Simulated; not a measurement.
Reactions of `C[SiH2][Te]B(O)O`.

Computed with an electronic-structure code on PBE0-D4/def2-TZVP structures; ΔE is electronic, products minus reactants. CBS: MP2 limit from def2 TZ/QZ plus the TZ coupled-cluster correction, frozen cores. This one scheme is used for every species. Open shells (•) are unrestricted, without spin–orbit coupling. def2 core potentials past Kr. For Se, Te outer-core shells are correlated without core-valence functions, which leaves a few kJ/mol of doubt a bond. Scalar relativity is left out up to krypton. One conformer a species, not always the lowest.

Problem. Order these by ΔE at CCSD(T)/CBS, lowest first. (An estimate is asked.)
A. `C[SiH2][Te]B(O)O` + `FC(F)(F)[SeH]` → `OB(O)[Se]C(F)(F)F` + `C[SiH2][TeH]`
B. `C[SiH2][Te]B(O)O` + SiH₄ → `C[SiH2][Te][SiH3]` + `OBO`
C. `C[SiH2][Te]B(O)O` + `C[SiH](S)Cl` → `C[SiH2]S[SiH](C)Cl` + `OB(O)[TeH]`
D. `C[SiH2][Te]B(O)O` + ethane → `CC[Te]B(O)O` + `C[SiH3]`
E. `C[SiH2][Te]B(O)O` → `C[SiH2]`• + `OB(O)[Te]`•
F. `C[SiH2][Te]B(O)O` + H₂ → `C[SiH2][TeH]` + `OBO`
G. `C[SiH2][Te]B(O)O` + `FCS` → `CSCF` + `OB(O)[Te][SiH3]`
H. `C[SiH2][Te]B(O)O` + CH₄ → `C[Te]B(O)O` + `C[SiH3]`

Solution. B (-6.2 kcal/mol), A (-3.9 kcal/mol), C (+0.2 kcal/mol), F (+4.7 kcal/mol), G (+11.3 kcal/mol), D (+23.6 kcal/mol), H (+25.5 kcal/mol), E (+75.9 kcal/mol).

Largest T1 diagnostic: 0.013, for `OBO`.

Wall-clock times of runs on species here (2 to 15 atoms): PBE0-D4/def2-TZVP relaxation (21 runs), 0.15 s to 1.9 min each on 2 to 4 threads, plus one NVIDIA H100 GPU for 4 of the runs; PBE0-D4/def2-TZVP vibrational analysis (16 runs), 0.15 s to 2.9 min each on 2 to 4 threads. They ran on various AMD EPYC and Arm Neoverse processors (where recorded). Some hosts and some GPUs were shared, and the program was a development build.
